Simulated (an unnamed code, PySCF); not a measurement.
System: sum formula Ga$_{2}$H$_{4}$Cl$_{2}$, charge 0, multiplicity 1. 
Coordinates optimised at B3LYP-D3(BJ)/def2-TZVP (unnamed code):
SMILES: [Cl][GaH2].[Cl][GaH2]
```xyz
8

Ga     1.6909    -0.0060     0.0038
Ga    -1.6909     0.0060    -0.0038
Cl     0.0060     1.6875     0.0019
H      2.2956    -0.0098     1.4327
H      2.3020    -0.0066    -1.4224
Cl    -0.0060    -1.6875    -0.0019
H     -2.3020     0.0066     1.4224
H     -2.2956     0.0098    -1.4327
```

Total electronic energies in hartree. Cores are frozen in the correlated levels unless marked. Spin-orbit coupling is left out. The frozen core is the preceding noble-gas configuration, with the filled d and f shells of earlier blocks. Non-relativistic. CBS(X,Y): correlation extrapolated as X^-3; Hartree-Fock from the larger set. The bracket is a focal-point correction in the basis named.

```json
[
 {"level": "HF-D4/def2-TZVPD", "program": "PySCF + dftd4", "energy (Eh)": "-4768.00388"},
 {"level": "PBE-D4/def2-TZVPD", "program": "unnamed code + dftd4", "energy (Eh)": "-4771.69212"},
 {"level": "revPBE-D3(BJ)/def2-TZVPD", "program": "unnamed code + dftd3", "energy (Eh)": "-4772.21528"},
 {"level": "r2SCAN-D3(BJ)/def2-TZVPD", "program": "unnamed code + dftd3", "energy (Eh)": "-4772.57914"},
 {"level": "B97M-V/def2-TZVPD", "program": "unnamed code", "energy (Eh)": "-4771.68934"},
 {"level": "PBE0/def2-SVP", "program": "unnamed code", "energy (Eh)": "-4771.03405"},
 {"level": "BHLYP-D4/def2-TZVPD", "program": "unnamed code + dftd4", "energy (Eh)": "-4772.61819"},
 {"level": "TPSSh-D4/def2-TZVPD", "program": "PySCF + dftd4", "energy (Eh)": "-4772.66553"},
 {"level": "r2SCAN0-D4/def2-TZVPD", "program": "unnamed code + dftd4", "energy (Eh)": "-4772.52162"},
 {"level": "LC-wPBE-D3(BJ)/def2-TZVPD", "program": "unnamed code + dftd3", "energy (Eh)": "-4771.91917"},
 {"level": "wB97X-V/def2-TZVPD", "program": "unnamed code", "energy (Eh)": "-4772.16914"},
 {"level": "B2PLYP-D4/def2-TZVPD", "program": "unnamed code + dftd4", "energy (Eh)": "-4771.56494"},
 {"level": "RPA@PBE/def2-TZVPP", "program": "unnamed code", "energy (Eh)": "-4768.87443"},
 {"level": "MP2/6-31G", "program": "unnamed code", "energy (Eh)": "-4767.36176"},
 {"level": "SCS-MP2/def2-SVP", "program": "unnamed code", "energy (Eh)": "-4767.57993"},
 {"level": "SCS-MP2/def2-TZVPP", "program": "unnamed code", "energy (Eh)": "-4768.53619"},
 {"level": "CCSD/6-31G*", "program": "unnamed code", "energy (Eh)": "-4767.76036"},
 {"level": "CCSD/def2-SVPD", "program": "unnamed code", "energy (Eh)": "-4767.67309"},
 {"level": "CCSD/def2-TZVPPD", "program": "unnamed code", "energy (Eh)": "-4768.59253"},
 {"level": "CCSD(T)/6-31G*", "program": "unnamed code", "energy (Eh)": "-4767.77104"},
 {"level": "CCSD(T)/def2-SVP", "program": "unnamed code", "energy (Eh)": "-4767.63992"},
 {"level": "CCSD(T)/def2-TZVPPD", "program": "unnamed code", "energy (Eh)": "-4768.61687"},
 {"level": "RI-MP2/CBS(def2-TZVPPD,def2-QZVPPD)+[CCSD(T)-MP2]/def2-TZVPPD", "program": "unnamed code", "energy (Eh)": "-4768.8037"}
]
```

Totals of different functionals don't rank their quality; only differences between species are comparable.
